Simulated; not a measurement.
Values are calculated unless marked as measured or tabulated.
Ionisation ladder of lead, from Pb44+ to Pb65+. Each ion is in the ground configuration listed by NIST, and IE = E(next ion) - E(this ion). Level of theory: scalar-relativistic Kohn-Sham, PBEsol, spin-polarised, spherical densities, finite nucleus; open shells are filled with parallel spins first (spin-orbit coupling, left out, can overturn this in heavy ions); Fermi nuclear charge, rms radius 5.5012 fm (a radial shooting solver on a logarithmic mesh with Libxc functionals).

species      configuration  IE, Delta-SCF (eV)  <r> HOMO (bohr)  IE, NIST (eV)       kind  error (eV)
Pb44+             [Kr] 4d2              2215.1            0.359           2230     theory       -14.9
Pb45+             [Kr] 4d1              2277.9            0.357           2292     theory       -14.1
Pb46+                 [Kr]              2591.6            0.358           2543     theory       +48.6
Pb47+    [Ar] 3d10 4s2 4p5              2653.4            0.356           2605     theory       +48.4
Pb48+    [Ar] 3d10 4s2 4p4              2714.3            0.355           2671     theory       +43.3
Pb49+    [Ar] 3d10 4s2 4p3              2793.4            0.353           2735     theory       +58.4
Pb50+    [Ar] 3d10 4s2 4p2              2856.5            0.351           2965     theory      -108.5
Pb51+    [Ar] 3d10 4s2 4p1              2918.7            0.350           3036     theory      -117.3
Pb52+        [Ar] 3d10 4s2              3225.5            0.338           3211     theory       +14.5
Pb53+        [Ar] 3d10 4s1              3296.8            0.337           3282  semi-emp.       +14.7
Pb54+            [Ar] 3d10              5460.3            0.155           5414     theory       +46.3
Pb55+             [Ar] 3d9              5605.6            0.154           5555     theory       +50.6
Pb56+             [Ar] 3d8              5751.9            0.153           5703     theory       +48.9
Pb57+             [Ar] 3d7              5899.0            0.152           5862     theory       +37.0
Pb58+             [Ar] 3d6              6046.5            0.151           6015     theory       +31.5
Pb59+             [Ar] 3d5              6237.2            0.149           6162     theory       +75.2
Pb60+             [Ar] 3d4              6390.6            0.148           6442     theory       -51.4
Pb61+             [Ar] 3d3              6544.9            0.147           6597     theory       -52.1
Pb62+             [Ar] 3d2              6700.0            0.146           6767     theory       -67.0
Pb63+             [Ar] 3d1              6855.5            0.146           6924     theory       -68.5
Pb64+                 [Ar]              7530.1            0.163           7362     theory      +168.1
Pb65+         [Ne] 3s2 3p5              7667.0            0.162           7500     theory      +167.0

Reference values: NIST Atomic Spectra Database (exp. = measured, semi-emp. = semi-empirical, theory = theoretical value adopted there). The ionisation energy per charge of the ion left behind rises most, in proportion, at Pb54+ ([Ar] 3d10), from 61.051 to 99.278 eV. Open shells are spherical and high-spin; term and fine-structure splittings are not resolved. Spin-orbit splitting is averaged out at the scalar-relativistic level.

Time and hardware: 23 timed runs behind this took 0.11 to 0.2 s of wall time each (median 0.14 s), on one thread (processor not recorded).
